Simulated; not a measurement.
Exchange energies: the exact (Fock) value of the Kohn-Sham orbitals and density-functional approximations, as 100 (|E| - |E exact|)/|E exact|, negative where the magnitude is too small. Species: Ra+ [Rn] 7s1; O+ [He] 2s2 2p3. Method: non-relativistic Kohn-Sham, exchange-only LDA, spin-polarised, spherical densities, point nucleus; computed with a radial shooting solver on a logarithmic mesh with Libxc functionals. Every spin shell is full or empty, so the densities are truly spherical. Functionals are evaluated on that one density, not self-consistently.

functional	Ra+	O+
exact (hartree)	-401.045	-7.83854
LDA	-3.68	-10.35
PBE	-0.37	-0.75
PBEsol	-1.77	-4.37
revPBE	-0.30	+0.05
WC	-0.63	-2.29
SOGGA	-1.77	-4.47
G96	+0.43	-0.03
TPSS	-0.49	+0.38
revTPSS	-0.93	-0.06
SCAN	+0.01	+0.10
r2SCAN	-0.23	-0.04
TASK	-1.79	-2.56

Time and hardware: of two timed runs behind this, the shorter took 0.06 s of wall time and the longer 0.23 s, on one thread (processor not recorded).
